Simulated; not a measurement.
H3Al2, SMILES `[AlH-][AlH2]` (lower singlet) (charge -1, multiplicity 1). This singlet lies 0.13 eV below the relaxed triplet at the level frozen-core CCSD(T)/aug-cc-pVTZ.

Z-matrix (Å, degrees):
```
Al
H 1 1.6415
H 1 1.6419 2 105.09
Al 1 2.5930 2 122.09 3 144.77
H 4 1.6545 1 110.67 2 109.98
```
Charge -1, spin multiplicity 1.

Frozen-core energies in aug-cc-pVDZ from the program at a geometry from B3LYP-D3(BJ)/def2-TZVPD; the HF reference has <S^2> = 0.00 (restricted, and unstable towards unrestricted orbitals) and the T1 diagnostic is 0.027.

| level | energy (Ha) | difference from CCSDT(Q) (mHa) |
|---|---|---|
| HF | -485.53446 | 203.65 |
| MP2 | -485.68553 | 52.58 |
| CCSD | -485.72878 | 9.33 |
| CCSD(T) | -485.73589 | 2.22 |
| CCSDT | -485.73756 | 0.55 |
| CCSDT(Q) | -485.73811 | 0.00 |
